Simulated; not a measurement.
The pair A = HCl (SMILES Cl) (first 2 atoms), B = AsH3 (SMILES [AsH3]); geometry from B3LYP-D3(BJ)/def2-TZVP. HCl points its hydrogen at As from the side of the three As–H bonds, opposite the lone pair, so this is not the usual hydrogen bond to the lone pair, and the energy holds for this arrangement only.
(charge 0, multiplicity 1):
```xyz
6

Cl     1.2079     0.5304     0.6571
H      0.7276     0.2800     1.8236
As    -0.3596    -0.2891     4.4963
H     -0.9333     0.7613     3.5494
H     -0.2595    -1.3243     3.3796
H      1.0687     0.1919     4.2567
```

Correlated levels freeze the cores. Filled d and f shells under p-block atoms count as core. MP2 and its Hartree–Fock in def2-QZVPPD are density fitted.

Programs: an electronic-structure code with Gaussian orbitals.

The counterpoise-corrected interaction energy is E(AB) − E(A in the pair's basis) − E(B in the pair's basis). Total energies (hartree):

| level | AB | A in the pair's basis | B in the pair's basis |
|---|---|---|---|
| HF/def2-TZVPPD | -2696.0304046 | -460.0998126 | -2235.9317410 |
| MP2/def2-TZVPPD | -2696.3977862 | -460.3052802 | -2236.0902959 |
| HF/def2-QZVPPD | -2696.0878824 | -460.1121328 | -2235.9768619 |
| MP2/def2-QZVPPD | -2696.4842424 | -460.3361131 | -2236.1456113 |
| CCSD(T)/def2-TZVPPD | -2696.4591472 | -460.3341025 | -2236.1232584 |

Task: Work out the counterpoise-corrected interaction energy at the basis-set limit: extrapolate the MP2 correlation part as X⁻³, take Hartree–Fock from the larger set, and add the CCSD(T) − MP2 difference of def2-TZVPPD.

Result: 
1. Differences (1 hartree = 627.509 kcal/mol): HF/def2-TZVPPD 0.721; MP2/def2-TZVPPD -1.387; HF/def2-QZVPPD 0.698; MP2/def2-QZVPPD -1.580; CCSD(T)/def2-TZVPPD -1.121.
2. Correlation parts, MP2 less HF: -2.108 in def2-TZVPPD (X = 3), -2.278 in def2-QZVPPD (X = 4).
3. Limit (4³·(-2.278) − 3³·(-2.108))/(4³ − 3³) = -2.402; with HF/def2-QZVPPD it gives -1.704.
4. CCSD(T) less MP2 in def2-TZVPPD: 0.266.
Result: -1.44 kcal/mol, against -1.39 at MP2/def2-TZVPPD. It is an estimate of this method's limit, not of the exact value.
